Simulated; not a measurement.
No41+, 61 electrons, occupied as [Kr] 4d10 4f14 5s1.

Method: scalar-relativistic Kohn-Sham, PBE, spin-unpolarised, spherical densities, point nucleus; computed with a radial shooting solver on a logarithmic mesh with Libxc functionals.

Energy parts (hartree):
total: -35707.9832
kinetic: 44635.3210
electron-nucleus: -89321.7581
Hartree: 9490.8387
exchange-correlation: -512.3848

Orbitals (lengths in bohr, moments of r in powers of bohr; r(max) is where P^2 peaks):
| orbital | occ. | eigenvalue (hartree) | r(max) | <r^2> |
|---|---|---|---|---|
| 1s | 2 | -5585.115 | 0.006595 | 0.0001914 |
| 2s | 2 | -1131.802 | 0.04071 | 0.002820 |
| 2p | 6 | -909.0622 | 0.03611 | 0.002703 |
| 3s | 2 | -333.5987 | 0.1162 | 0.01809 |
| 3p | 6 | -273.1637 | 0.1219 | 0.02040 |
| 3d | 10 | -229.8331 | 0.1001 | 0.01713 |
| 4s | 2 | -126.4836 | 0.2563 | 0.08023 |
| 4p | 6 | -106.5348 | 0.2789 | 0.09589 |
| 4d | 10 | -89.81529 | 0.2799 | 0.1014 |
| 4f | 14 | -73.42656 | 0.2362 | 0.09112 |
| 5s | 1 | -63.74123 | 0.4970 | 0.2767 |
| 5p | 0 | -56.06005 | 0.5450 | 0.3298 |
| 6s | 0 | -38.88443 | 0.8387 | 0.7164 |

The highest occupied level is 5s at -1734.5 eV. The density falls to 0.001 e/bohr^3 at r = 1.05 bohr. Summed over all electrons, <r^2> = 3.655 bohr^2, which gives a Langevin (diamagnetic) susceptibility term of -2.89 x 10^-6 cm^3/mol. For comparison, the ionisation energy in NIST's Atomic Spectra Database is 1730 eV (theoretical). In exact Kohn-Sham theory the highest level is minus the ionisation energy, but local and semilocal functionals leave it too shallow, through self-interaction and a potential that decays too fast; potentials with the right tail come closer.

Beside tabulated values, note that spin-unpolarised runs miss the spin-polarisation part of the exchange energy of open shells, and scalar-relativistic runs lack spin-orbit coupling.

The run behind this took 0.14 s of wall time on one thread (processor not recorded).
